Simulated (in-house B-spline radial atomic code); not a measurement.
## Ac⁵³⁺: [Ar] 3d10 4s2 4p6

Computed with an all-electron radial atomic-structure program (B-spline basis): Dirac-Hartree-Fock, average of configuration, Fermi nucleus of rms radius 5.66974 fm.

Z_r = [3n² - l(l+1)]/(2<r>); Z_e = n√(-2ε); the last column is Slater's effective charge. Values are occupation-weighted means over j. An effective charge above Z reflects the relativistic contraction of the inner shells.

```
shell  electrons   ε (eV)  <r> (bohr)     Z_r    Z_e  Slater
   1s          2  -110390     0.01433  104.66  90.08   88.70
   2s          2   -22875     0.05936  101.08  82.01   84.85
   2p          6   -19942     0.05483   91.19  76.57   84.85
   3s          2  -7815.9      0.1522   88.70  71.90   77.75
   3p          6  -6961.4      0.1541   81.13  67.86   77.75
   3d         10  -6082.9      0.1409   74.52  63.43   67.85
   4s          2  -3685.6      0.3065   78.30  65.83   61.25
   4p          6  -3354.2      0.3178   72.36  62.81   61.25
```

The least bound orbital is 4p3/2 at -3269 eV, and it is also the most diffuse (<r> = 0.3258 bohr).

Spin-orbit splittings of the orbital energies (j = l + 1/2 above j = l - 1/2 when positive): 2p 3259 eV, 3p 779 eV, 3d 160.7 eV, 4p 256.5 eV.

For the 1s electron the small component carries 11.8 % of the norm, the zero-frequency Breit interaction raises the level by 456.4 eV, self-energy by 306.4 eV, and vacuum polarisation lowers it by 72.86 eV.

The density falls to 0.001 bohr⁻³ at 0.8348 bohr; Σ<r²> = 1.3809 bohr² gives, by the non-relativistic formula and without the paramagnetism of open shells, a Langevin diamagnetic susceptibility of -1.094×10⁻⁶ cm³/mol.

Time and hardware: a run of the calculation behind this took 0.5 s on one thread (processor not recorded).
